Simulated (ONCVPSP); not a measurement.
Pseudopotential generation for Pr: ONCV, PBEsol, scalar-relativistic.

* Element: Pr (Z = 59)
* Generator: ONCVPSP 4.0.1
* Type: optimised norm-conserving Vanderbilt (ONCV)
* Functional: PBEsol
* Relativity: scalar-relativistic
* Frozen core: [Kr] 4d10
* Valence charge: 13
* Reference configuration: 4f2.5 5s2 5p6 5d0.5 6s2
* Partial waves: 5s+6s: rc 2.00 bohr, ncon 4, nbas 7, qcut 7.1 1/bohr, 2 projectors; 5p: rc 2.00 bohr, ncon 4, nbas 8, qcut 3.6 1/bohr, 2 projectors, debl 2.9 Ha; 5d: rc 2.55 bohr, ncon 4, nbas 7, qcut 3.4 1/bohr, 2 projectors, debl 0.8 Ha; 4f: rc 1.75 bohr, ncon 3, nbas 7, qcut 11.6 1/bohr, 2 projectors, debl 1.6 Ha
* Local potential: polynomial inside 1.10 bohr (lpopt 5, dvloc0 0 Ha)
* Core correction: polynomial model core, fcfact 0.4

(1) Does this generation succeed?

## Answers

(1) No. ONCVPSP 4.0.1 stopped with "ERROR pspot: first pseudo wave function has node, program will stop": the optimised pseudo-wave of the first projector has a node, so the radial equation cannot be inverted for a potential. It happened in the s channel.

The ONCVPSP run behind this lasted 0.19 s of wall time on one thread (processor not recorded).
